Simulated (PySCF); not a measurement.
# TeAt and its ions

UHF; Te def2-SVP with ECP28, At def2-SVP with ECP60; scalar-relativistic core potentials (PySCF 2.14). Neutral (UHF): doublet (π ↑), Re = 2.803 Å, ωe = 177 cm⁻¹, De = 0.47 eV, HOMO -8.34 eV, LUMO -0.64 eV.

TeAt⁺ (UHF): triplet (π ↑↑), Re = 2.721 Å, ωe = 180 cm⁻¹. The energies at the minima are -528.36745 hartree for TeAt and -528.09088 for TeAt⁺.

Problem. Work out the adiabatic ionisation energy, without and with harmonic zero-point energies (1 hartree = 27.2114 eV, 1 eV = 8065.5 cm⁻¹), and the change of the bond length.

Solution. At UHF: 0.27657 hartree = 7.526 eV between the minima; the zero-point term (180.0 − 177.0)/2 cm⁻¹ = +0.000 eV makes it 7.526 eV. Re changes by -8.2 pm against the neutral. The electron leaves a π orbital, and the shorter bond of the ion fits an antibonding orbital, or a change in how ionic the bond is.

These are scalar-relativistic numbers at best; spin–orbit coupling would shift them, the dissociation energy most. Hartree–Fock leaves out correlation, which carries a large part of most bond energies and some tenths to 1 eV of ionisation energies. States were picked by a PBE0 search and need not be the measured ground states.
